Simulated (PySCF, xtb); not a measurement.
Sn(H)(F)2(OMe) (CH₄F₂OSn), SMILES C[O][SnH]([F])[F]. One conformer was computed; it need not be the lowest.

Harmonic wavenumbers (cm⁻¹) from GFN2-xTB (xtb 6.7.1) at its own minimum, in rising order: 43, 89, 100, 117, 164, 247, 320, 357, 394, 431, 440, 1002, 1121, 1131, 1399, 1449, 1455, 1463, 2949, 2958, 2980.

### Question
What does B3LYP-D3(BJ)/def2-SVP in PySCF 2.14.0 give at its own minimum? (Estimate from the structure and the level; the computed values follow.)

### Answer
36, 104, 116, 177, 188, 268, 528, 543, 576, 636, 643, 1091, 1167, 1184, 1466, 1467, 1480, 1987, 2994, 3068, 3100. Paired by order, the mean absolute difference is 106 cm⁻¹ and the zero-point energies are 29.5 and 32.6 kcal/mol.
